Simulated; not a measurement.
All-electron atom: the lawrencium ion Lr54+ in [Kr] 4d10 4f3. All-electron calculation, Dirac Kohn-Sham, PBE, spin-unpolarised, spherical densities, finite nucleus; open shells fill j = l - 1/2 first; Fermi nuclear charge, rms radius 5.95 fm (estimated from 0.836 A^(1/3) + 0.57 fm). Program: a radial shooting solver on a logarithmic mesh with Libxc functionals.

Spin-orbit splittings of the eigenvalues, e(l+1/2) - e(l-1/2), with zeta = 2 splitting/(2l+1) and mean radii in bohr:

| shell | occ. | splitting (eV) | zeta (eV) | <r> j=l-1/2 | <r> j=l+1/2 |
|---|---|---|---|---|---|
| 2p | 6 | 6833 | 4555 | 0.03732 | 0.04917 |
| 3p | 6 | 1643 | 1095 | 0.1143 | 0.1348 |
| 3d | 10 | 309.0 | 123.6 | 0.1154 | 0.1212 |
| 4p | 6 | 515.2 | 343.4 | 0.2487 | 0.2813 |
| 4d | 10 | 96.12 | 38.45 | 0.2695 | 0.2781 |
| 4f | 3 | 30.18 | 8.623 | 0.2512 | 0.2551 |

Time and hardware: the calculation behind this took 0.12 s on one thread (processor not recorded).
